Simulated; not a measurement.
The numbers below are computed, except where a source is named.
Isoelectronic series with 14 electrons, all held in the configuration [Ne] 3s2 3p2, which need not be the ground one along the series. Code: a radial shooting solver on a logarithmic mesh with Libxc functionals. Model: scalar-relativistic Kohn-Sham, r2SCAN, spin-polarised, spherical densities, finite nucleus; open shells are filled with parallel spins first (spin-orbit coupling, left out, can overturn this in heavy ions); meta-GGA in the generalised Kohn-Sham scheme; Fermi nuclear charge, rms radius of each element as measured or else 0.836 A^(1/3) + 0.57 fm. Total energies (hartree) and orbital eigenvalues (eV) (* marks an orbital that is empty in some or all of the ions):

Am81+: E (hartree) -21322.3066; 3p down* -11397.56; 3p up -11446.76; 3s down -12614.50; 3s up -12664.80; 2p down -27162.67
Cm82+: E (hartree) -21857.4439; 3p down* -11685.90; 3p up -11735.78; 3s down -12963.41; 3s up -13014.40; 2p down -27831.94
Bk83+: E (hartree) -22401.8412; 3p down* -11978.44; 3p up -12029.01; 3s down -13319.23; 3s up -13370.91; 2p down -28510.74
Cf84+: E (hartree) -22956.0231; 3p down* -12275.20; 3p up -12326.46; 3s down -13682.29; 3s up -13734.67; 2p down -29199.13
Es85+: E (hartree) -23520.5738; 3p down* -12576.21; 3p up -12628.18; 3s down -14052.99; 3s up -14106.06; 2p down -29897.16
Fm86+: E (hartree) -24095.3301; 3p down* -12881.50; 3p up -12934.18; 3s down -14431.30; 3s up -14485.07; 2p down -30604.92
Md87+: E (hartree) -24681.0346; 3p down* -13191.10; 3p up -13244.51; 3s down -14817.70; 3s up -14872.17; 2p down -31322.46
No88+: E (hartree) -25277.7199; 3p down* -13505.05; 3p up -13559.19; 3s down -15212.29; 3s up -15267.46; 2p down -32049.86
Lr89+: E (hartree) -25885.1610; 3p down* -13823.38; 3p up -13878.28; 3s down -15615.01; 3s up -15670.88; 2p down -32787.21
Rf90+: E (hartree) -26504.6087; 3p down* -14146.13; 3p up -14201.78; 3s down -16026.65; 3s up -16083.23; 2p down -33534.55
Db91+: E (hartree) -27135.9123; 3p down* -14473.31; 3p up -14529.74; 3s down -16447.23; 3s up -16504.50; 2p down -34291.98
Sg92+: E (hartree) -27779.3956; 3p down* -14804.98; 3p up -14862.19; 3s down -16877.00; 3s up -16934.97; 2p down -35059.56
Bh93+: E (hartree) -28435.3995; 3p down* -15141.17; 3p up -15199.18; 3s down -17316.26; 3s up -17374.92; 2p down -35837.39
Hs94+: E (hartree) -29104.5495; 3p down* -15481.91; 3p up -15540.74; 3s down -17765.46; 3s up -17824.83; 2p down -36625.52

Time and hardware: 14 timed runs behind this took 0.12 to 0.13 s of wall time each (median 0.12 s), on one thread (processor not recorded).
